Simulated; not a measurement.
Values are calculated unless marked as measured or tabulated.
Polarisability of the curium ion Cm+, [Rn] 5f7 7s2, at imaginary frequency. Code: a radial shooting solver on a logarithmic mesh with Libxc functionals. Model: scalar-relativistic Kohn-Sham, LDA (Slater exchange, VWN5 correlation), spin-polarised, spherical densities, finite nucleus; open shells are filled with parallel spins first (spin-orbit coupling, left out, can overturn this in heavy ions); Fermi nuclear charge, rms radius 5.8153 fm. Response by self-consistent Sternheimer equations with the Hartree and adiabatic LDA kernel, the relativistic mass of each level held fixed and spin-orbit coupling left out.

w (hartree),alpha1(iw) (bohr^3)
0.00266,63.42
0.0143,63.14
0.0360,61.67
0.0697,57.38
0.118,49.02
0.186,37.62
0.280,26.33
0.413,17.57
0.605,11.61
0.892,7.649
1.35,4.857
2.12,2.816
3.59,1.396
6.94,0.5247
17.5,0.1167

Static values: alpha1 = 63.43 bohr^3 (9.399 angstrom^3; uncoupled 115.0). C6 = 750.1, triple-dipole C9 = 32860 atomic units. One-pole (London) frequency 4 C6 / (3 alpha1^2) = 0.249 hartree, against 0.385 for minus the highest occupied eigenvalue.

The calculation behind this took 5 s of wall time on one thread (processor not recorded).
